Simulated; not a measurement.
Reactions of `FBBCl`.

Program: an electronic-structure code. Geometries: PBE0-D4/def2-TZVP. ΔE: electronic, gas phase. CBS: MP2 limit from def2 TZ/QZ plus the TZ coupled-cluster correction, frozen cores. This one scheme is used for every species. DFT in def2-TZVPP. For Br, Ge outer-core shells are correlated without core-valence functions, which leaves a few kJ/mol of doubt a bond. Scalar relativity is left out up to krypton. One conformer a species, not always the lowest.

```json
{"reaction": "`FBBCl` + HBr → `ClBBr` + `BF`", "PBE-D4 (kJ/mol)": "-102", "CCSD(T)/CBS(def2) (kJ/mol)": "-108"}
{"reaction": "`FBBCl` + H₂ → `BCl` + `BF`", "PBE-D4 (kJ/mol)": "-33", "CCSD(T)/CBS(def2) (kJ/mol)": "-45"}
{"reaction": "`FBBCl` + `C[Si](C)(C)O` → `C[Si](C)(C)OBF` + `BCl`", "PBE-D4 (kJ/mol)": "-175", "CCSD(T)/CBS(def2) (kJ/mol)": "-186"}
{"reaction": "`FBBCl` + H₂S → `FBS` + `BCl`", "PBE-D4 (kJ/mol)": "-107", "CCSD(T)/CBS(def2) (kJ/mol)": "-107"}
{"reaction": "`FBBCl` + `O[SiH3]` → `[SiH3]OBCl` + `BF`", "PBE-D4 (kJ/mol)": "-161", "CCSD(T)/CBS(def2) (kJ/mol)": "-171"}
{"reaction": "`FBBCl` + `CCN` → `CC(N)BF` + `BCl`", "PBE-D4 (kJ/mol)": "-23", "CCSD(T)/CBS(def2) (kJ/mol)": "-29"}
{"reaction": "`FBBCl` + HCl → `ClBCl` + `BF`", "PBE-D4 (kJ/mol)": "-113", "CCSD(T)/CBS(def2) (kJ/mol)": "-115"}
{"reaction": "`FBBCl` + `[OH][GeH3]` → `FB[O][GeH3]` + `BCl`", "PBE-D4 (kJ/mol)": "-174", "CCSD(T)/CBS(def2) (kJ/mol)": "-185"}
```

Largest T1 diagnostic: 0.014, for `FBBCl`.

Wall times of runs on species here: PBE0-D4/def2-TZVP vibrational analysis (16 runs), 0.15 s to 3.2 min each. They ran on 2 to 4 threads of various AMD EPYC, Arm Neoverse and Intel Xeon processors (where recorded), plus one NVIDIA H100 GPU for one of the runs. Some shared hosts and GPUs; development build.
